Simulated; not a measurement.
Results of a calculation; reference values are marked as such.
Question: The fermium ion Fm+, configuration [Rn] 5f12 7s1 (the NIST ground configuration). Level of theory: Dirac Kohn-Sham, Slater X-alpha with alpha = 0.808, spin-unpolarised, spherical densities, point nucleus; open shells fill j = l - 1/2 first (a radial shooting solver on a logarithmic mesh with Libxc functionals). Some entries of the table are withheld. Estimate them.

orbital,occ.,eigenvalue (eV),<r> (bohr),r(max) (bohr)
1s1/2,2,-142734.6,0.01196,0.006886
2s1/2,2,-27582.34,0.04932,0.04241
2p1/2,2,-26669.33,0.03943,0.02946
2p3/2,4,-20793.81,0.05083,0.03951
3s1/2,2,-7155.987,0.1290,0.1204
3p1/2,2,-6740.805,0.1206,0.1108
3p3/2,4,-5355.682,0.1410,0.1306
3d3/2,4,-4722.252,0.1209,0.09962
3d5/2,6,-4456.093,0.1267,0.1047
4s1/2,2,-1916.032,0.2782,0.2668
4p1/2,2,-1724.298,0.2752,0.2620
4p3/2,4,-1347.253,0.3141,0.2993
4d3/2,4,-1049.943,0.3075,0.2857
4d5/2,6,-982.9651,0.3185,0.2960
4f5/2,6,-590.3408,0.3008,(1)
4f7/2,8,-571.6548,0.3061,(2)
5s1/2,2,-446.0576,0.5647,0.5418
5p1/2,2,-366.8658,0.5816,0.5527
5p3/2,4,-268.5726,0.6634,0.6271
5d3/2,4,-154.0396,0.7244,0.6629
5d5/2,6,-139.5010,0.7524,0.6862
6s1/2,2,-68.0364,1.247,1.136
6p1/2,2,(3),1.390,1.230
6p3/2,4,(4),1.673,1.452
5f5/2,6,-14.3672,1.076,0.8110
5f7/2,6,-12.3245,1.118,0.8285
7s1/2,1,-9.7575,3.415,2.965

Answer: 
(1) 4f5/2 r(max) (bohr): 0.2465
(2) 4f7/2 r(max) (bohr): 0.2509
(3) 6p1/2 eigenvalue (eV): -44.4995
(4) 6p3/2 eigenvalue (eV): -29.4411

Timing: the calculation behind this took 0.29 s of wall time on one thread (processor not recorded).
